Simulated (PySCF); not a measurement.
Polonium: a sound run and one with changed settings

Sound run: Po [Xe] 4f14 5d10 6s2 6p4, Po⁺ [Xe] 4f14 5d10 6s2 6p3. Computed with PySCF 2.14 in def2-TZVP with the def2 core potential (60 electrons) (6s5p3d2f, 50 functions), with scalar relativity through the core potential. In the sound run the correlated levels freeze 5s2 5p6 5d10 outside the core potential. The sound run starts from symmetry-adapted Hartree-Fock orbitals and uses a fine grid where one is needed.

A second run was set up differently.

| species | method | sound run (hartree) | changed run (hartree) | converged |
| --- | --- | --- | --- | --- |
| Po | MP2 | -236.79993 | -237.24907 | yes |
| Po⁺ | MP2 | -236.51088 | -236.95622 | yes |

Ionisation energy of Po:

```
 method  sound run (eV)  changed run (eV)
    UHF           7.259             7.259
    MP2           7.865             7.969
SCS-MP2           7.922             7.974
```

**Question.** What was changed?
A. all electrons correlated in a valence basis
B. a valence shell is frozen
C. level shift left on
D. basis contracted for another Hamiltonian

**Answer.** A. A valence basis has no tight correlating functions, so it recovers only part of the core correlation, and not evenly between atom and ion.

Time and hardware: 12 of the runs behind this (PySCF) took 0.07 to 3.5 s of wall time each (median 0.97 s), on one thread of Arm Neoverse N1. The hosts were shared, so the times are rough. Work shared with other runs, such as the integrals, isn't counted.
